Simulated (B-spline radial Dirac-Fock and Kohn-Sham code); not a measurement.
EELS cross sections of the Pu O2 edge

System: neutral plutonium, configuration [Rn] 5f6 7s2. The computed values come from a radial atomic solver: the first Born approximation with generalised oscillator strengths from a Dirac-Hartree-Slater potential (longitudinal and transverse terms; continuum final states only, so no white lines or fine structure). The edge is taken at 283.0 eV (tabulated value).

Input file task.json (cfg lists n, l and occupation; rrms is the nuclear radius in fm):

```json
{"items": [{
  "Z": 94,
  "q": 0,
  "cfg": [[1, 0, 2], [2, 0, 2], [2, 1, 6], [3, 0, 2], [3, 1, 6], [3, 2, 10], [4, 0, 2], [4, 1, 6], [4, 2, 10], [4, 3, 14], [5, 0, 2], [5, 1, 6], [5, 2, 10], [5, 3, 6], [6, 0, 2], [6, 1, 6], [7, 0, 2]],
  "A": 244,
  "rrms": 5.8948,
  "do": "eels",
  "beams": [[60, 5], [80, 5], [80, 10], [80, 20], [80, 100], [100, 5], [100, 10], [100, 20], [100, 50], [120, 20], [200, 5], [200, 20], [200, 100], [300, 5]],
  "edges": {"O2": 283.0}
}]}
```

Run with: `python xray2_run.py task.json out`

Generalised oscillator strength df/dE of the whole subshell in 10⁻³ per eV, against momentum transfer:

```
q (1/a₀)  20 eV above  50 eV above  125 eV above  150 eV above
  0.0400         1.07        0.774         0.427         0.368
  0.0527         1.07        0.774         0.428         0.368
  0.0695         1.08        0.776         0.428         0.369
  0.0916         1.08        0.778         0.429         0.369
   0.121         1.09        0.783         0.430         0.370
   0.159         1.10        0.791         0.433         0.372
   0.210         1.13        0.804         0.437         0.375
   0.277         1.16        0.828         0.444         0.380
   0.365         1.23        0.870         0.458         0.389
   0.481         1.34        0.943         0.482         0.406
   0.634         1.54         1.07         0.526         0.437
   0.836         1.86         1.29         0.609         0.496
    1.10         2.38         1.67         0.772         0.612
    1.45         3.15         2.29          1.10         0.850
    1.91         4.11         3.21          1.76          1.35
    2.52         4.87         4.21          2.91          2.30
    3.33         4.59         4.50          4.26          3.64
    4.39         2.99         3.30          4.43          4.20
    5.78         1.27         1.51          2.68          2.81
    7.62        0.322        0.413         0.905          1.02
    10.0       0.0213       0.0343         0.125         0.155
    13.2      0.00322      0.00364       0.00855        0.0105
    17.5      0.00186      0.00210       0.00275       0.00298
    23.0     0.000446     0.000509      0.000658      0.000713
    30.3     6.99e-05     8.19e-05      0.000101      0.000108
    40.0     1.74e-05     1.98e-05      2.41e-05      2.56e-05
```

As q goes to zero the values tend to the optical oscillator strength. At 150 eV above the edge the largest value on this grid is at q = 4.39 per a₀; a free electron at rest would take up the loss of 433 eV at q = 5.64 per a₀, where the Bethe ridge forms once the loss is well above the edge energy.
